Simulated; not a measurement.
Saddle point of CH$_{5}$ClGaN, closed shell (CH₅ClGaN ([CH3][Ga]([NH2])[Cl]) → CH₂ClGa ([CH2][Ga][Cl]) + NH₃ (still joined by a long Ga–N bond); bonds formed: N2–H4; bonds broken: C3–H4; bonds weakened to dative contacts: Ga1–N2), PBE0-D4/def2-TZVP structure:

```xyz
9
angstrom
Ga -0.4320 0.7049 0.6737
N 1.2717 -0.1807 0.0170
C -1.2235 -0.3711 -0.6713
H 0.2725 -0.7248 -0.5338
Cl -0.2311 1.6782 2.5651
H 1.9791 0.3031 -0.5233
H 1.7362 -0.8185 0.6530
H -1.1309 0.1450 -1.6360
H -2.2419 -0.7362 -0.5445
```

Energies are electronic, without zero-point energy. Barriers and step energies count from the start structure reached by relaxing down the imaginary mode; all methods use the PBE0-D4 structures, on which another method's saddle can fall below an end. Basis: def2-TZVPP, with def2-QZVPP for the basis limit; cores frozen in the correlated methods. Filled d shells of the heavier atoms are correlated. The def2 sets are not built for correlating such inner shells, so the correlated values are less sure here. B3LYP uses VWN-RPA correlation. Extrapolation: Hartree–Fock as exp(−7.88 √X), correlation as X^−2.97.

```
      method  barrier (kcal/mol)  step energy (kcal/mol)
       SPW92               58.25                   45.63
      PBE-D4                   ?                   45.87
     BLYP-D4               63.58                   45.56
   r2SCAN-D4               66.38                   48.18
      B97M-V               68.49                   48.30
     PBE0-D4               67.38                   49.42
    B3LYP-D4                   ?                   48.55
  r2SCAN0-D4                   ?                   50.62
    BHLYP-D4               75.27                   52.40
CAM-B3LYP-D4               71.95                   51.42
     wB97X-V               73.09                   52.68
     wB97M-V               70.82                   50.33
      B2PLYP               70.02                   48.97
    PBE-QIDH               71.48                   51.24
  RPA on PBE               69.11                   46.92
          HF               85.99                   56.79
         MP2               70.38                   49.34
        CCSD               74.10                   50.24
     CCSD(T)               70.90                   48.26
```

Fill in the withheld barriers. (Judge from chemistry; the value comes from the calculation.)

By the calculation: PBE-D4 61.39; r2SCAN0-D4 70.30; B3LYP-D4 68.41 kcal/mol. Each is the energy of the saddle less that of the start structure, by the same method.

For comparison, the barrier by CCSD(T) at an estimated basis limit (MP2 extrapolated from triple and quadruple zeta, plus CCSD(T) − MP2 in triple zeta) is 71.09 kcal/mol.

The T1 diagnostic stays at or below 0.014. The restricted Hartree–Fock reference is unstable towards an unrestricted one at one or more of these structures.

Labels in which every atom is bracketed show which atoms are joined, not bond orders.

For scale, one of the runs: CCSD(T)/def2-TZVPP, 222 basis functions, launched by `dft run in.yaml --threads 4 --pin off --events-out ev --progress --plain --max-ram 9574MiB`. Hardware: 4 CPU threads of an Arm Neoverse N1, shared host. Wall time 3 min; peak host memory 3.5 GiB.
